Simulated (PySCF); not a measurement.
**Telling isomers of C5H12Si3 apart by NMR**

- GFN2-xTB geometry
- shielding tensors at PBE0/pcSseg-1 (GIAO)
- code: PySCF
- non-relativistic Hamiltonian, fast rotation and ring inversion assumed for equivalent nuclei, in vacuum, one conformer

References, each an isolated molecule treated in the same way: TMS for $^{1}$H (σref 31.72), $^{13}$C (σref 186.93). Where no couplings were computed, multiplicities follow the n + 1 count of equivalent neighbours, and m marks all less simple cases (inequivalent or close neighbours, rings, F or P nearby). Shifts are as computed. Against solution values, carbons near 30 ppm lie about +3 ppm off and those near 130 ppm about +5 ppm. Of 1309 compounds with measured shifts, 239 miss one by over three times the rms of a fit or turn the order of signals round; such compounds aren't used in these exercises.

(1) Tabulate the signals of `C#C[Si@H](C=C)C([SiH3])[SiH3]`, `C[Si@@H]1C[SiH2][C@H]1C#C[SiH3]`, `C#CC1[SiH2]C[SiH2]C[SiH2]1`, `CC#C[Si@H]1[SiH2][C@H](C)[SiH2]1` and their relative energies.

(2) What is the quickest way to tell C#C[Si@H](C=C)C([SiH3])[SiH3] from CC#C[Si@H]1[SiH2][C@H](C)[SiH2]1?

(3) What is the quickest way to tell C#C[Si@H](C=C)C([SiH3])[SiH3] from C#CC1[SiH2]C[SiH2]C[SiH2]1?

(4) What is the quickest way to tell C[Si@@H]1C[SiH2][C@H]1C#C[SiH3] from CC#C[Si@H]1[SiH2][C@H](C)[SiH2]1?

Results:

(1) 
```tsv
SMILES	carbon types	δC	δH	E rel. (kcal/mol)
C#C[Si@H](C=C)C([SiH3])[SiH3]	1×C 3×CH 1×CH2	146.5, 137.0, 105.9, 87.8, -14.5	6.70 (m, 1H), 6.49 (m, 1H), 6.33 (m, 1H), 5.10 (m, 1H), 4.11 (d, 3H), 4.03 (d, 3H), 2.07 (d, 1H), -0.63 (m, 1H)	33.8
C[Si@@H]1C[SiH2][C@H]1C#C[SiH3]	2×C 1×CH 1×CH2 1×CH3	119.3, 75.4, 11.0, 0.1, -3.7	5.17 (m, 1H), 5.02 (m, 1H), 4.85 (m, 1H), 4.25 (s, 3H), 2.09 (m, 1H), 0.83 (m, 1H), 0.40 (d, 3H), 0.35 (m, 1H)	10.4
C#CC1[SiH2]C[SiH2]C[SiH2]1	1×C 2×CH 2×CH2	88.6, 72.7, -1.7, -11.3	4.73 (m, 1H), 4.70 (m, 2H), 4.46 (m, 2H), 4.37 (m, 1H), 1.39 (m, 1H), 1.38 (m, 1H), 0.43 (m, 2H), -0.34 (m, 2H)	0.0
CC#C[Si@H]1[SiH2][C@H](C)[SiH2]1	2×C 1×CH 2×CH3	120.0, 78.0, 21.8, 9.4, 6.7	5.15 (m, 1H), 4.73 (m, 2H), 4.32 (m, 2H), 2.10 (s, 3H), 1.61 (m, 1H), 1.41 (d, 3H)	19.4
```

Energies are electronic energies at PBE0/pcSseg-1 on these geometries, without zero-point or thermal terms, each for the one conformer computed, which needn't be the lowest.

(2) Both give the same number of carbon signals, but DEPT or the intensities differ. The first has a terminal =CH2 carbon at 146.5 ppm, the second a methyl carbon (CH3) at 21.8 ppm. Their most deshielded carbons lie at 146.5 and 120.0 ppm. In the proton spectra the most deshielded non-exchanging signals are 6.70 (m, 1H) and 5.15 (m, 1H).

(3) Count the carbon signals: 5 against 4. The first has a terminal =CH2 carbon at 146.5 ppm, the second an sp3 CH2 bonded to 2 Si at -11.3 ppm. Their most deshielded carbons lie at 146.5 and 88.6 ppm. In the proton spectra the most deshielded non-exchanging signals are 6.70 (m, 1H) and 4.73 (m, 1H).

(4) Both give the same number of carbon signals, but DEPT or the intensities differ. The first has an sp3 CH2 bonded to 2 Si at -3.7 ppm, the second a methyl carbon (CH3) at 21.8 ppm. Their most deshielded carbons lie at 119.3 and 120.0 ppm.

Timing: 4 timed runs behind this (PBE0/pcSseg-1 NMR shielding; inputs of 20 atoms) took 65 to 84 s of wall time each, on one thread of Arm Neoverse N1 or Arm Neoverse V1. The hosts were shared, so the times are rough.
